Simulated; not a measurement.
Compare A (`BSBC`) with its isomer B (`BCBS`).

Computed with an electronic-structure code on PBE0-D4/def2-TZVP structures; ΔE is electronic, products minus reactants. CBS: MP2 limit from def2 TZ/QZ plus the TZ coupled-cluster correction, frozen cores. Functionals use def2-TZVPP. B3LYP here is the variant with VWN-RPA as its local correlation; programs differ in this. One conformer a species, not always the lowest.

A:

```xyz
10

B     1.064    1.709   -1.358
S     0.769    1.105    0.300
B    -0.246   -0.378    0.045
C    -0.737   -1.217    1.255
H     0.612    1.131   -2.297
H     1.720    2.698   -1.469
H    -0.517   -0.671   -1.081
H    -1.834   -1.253    1.243
H    -0.410   -0.865    2.234
H    -0.421   -2.260    1.130
```

B:

Z-matrix (Å, degrees):
```
C
B 1 1.565
B 1 1.551 2 104.4
H 1 1.091 2 112.7 3 123.9
H 1 1.098 2 105.3 3 -114.3
S 2 1.778 1 124.7 3 -101.6
H 2 1.195 1 121.6 3 75.9
H 3 1.197 1 120.9 2 105.3
H 3 1.197 1 120.3 2 -72.1
H 6 1.346 2 98.9 1 -1.3
```

Question: Which is lower in electronic energy at CCSD(T)/CBS, and by how much? (Estimate.)

Answer: The calculation gave: A, by 13.6 kcal/mol.

Question: Give E(B) − E(A) in kcal/mol with MP2/def2-TZVPP, r2SCAN-D4, PBE-D4, LDA (SPW92), CCSD(T)/def2-SVP, B3LYP, ωB97M-V. (Estimate.)

Answer: the program gave: MP2/def2-TZVPP 13.9, r2SCAN-D4 13.3, PBE-D4 13.1, LDA (SPW92) 12.3, CCSD(T)/def2-SVP 12.7, B3LYP 13.6, ωB97M-V 12.9. None reverses the order clearly.

Question: Does the order hold for the free energy at 298.15 K (harmonic terms from PBE0-D4)? (Best estimate.)

Answer: Computed: Yes: G(B) − G(A) = +12.6 kcal/mol, for one conformer each. Modes under 60 cm⁻¹, often nearly free rotors, make the harmonic entropy too high.

Largest T1 diagnostic: 0.014.

Leaving LDA and LC-ωPBE aside and taking each functional with its dispersion term where it has one, the values, not all of them listed here, spread over 1.0 kcal/mol, from ωB97M-V to B2PLYP. LDA lies −0.9 kcal/mol from PBE without D4. At CCSD(T), def2-SVP lies −0.9 kcal/mol from the extrapolated value and def2-TZVPP −0.4 kcal/mol.

Wall times of runs on species here (10 atoms): PBE0-D4/def2-TZVPP single point (2 runs), 1.6 to 9.6 s each; LC-wPBE/def2-TZVPP single point (2 runs), 1.6 to 12 s each; r2SCAN-D4/def2-TZVPP single point (2 runs), 2.5 to 15 s each; B97M-V/def2-TZVPP single point (2 runs), 4.5 to 24 s each; CCSD(T)/def2-TZVPP single point (2 runs), 38 s to 2.2 min each; PBE0-D4/def2-TZVP vibrational analysis (2 runs), 72 s to 5.5 min each. They ran on 2 threads of Intel Xeon Platinum 8581C or Intel Xeon at 2.5 GHz. The hosts were shared with other jobs. The program was a development build.
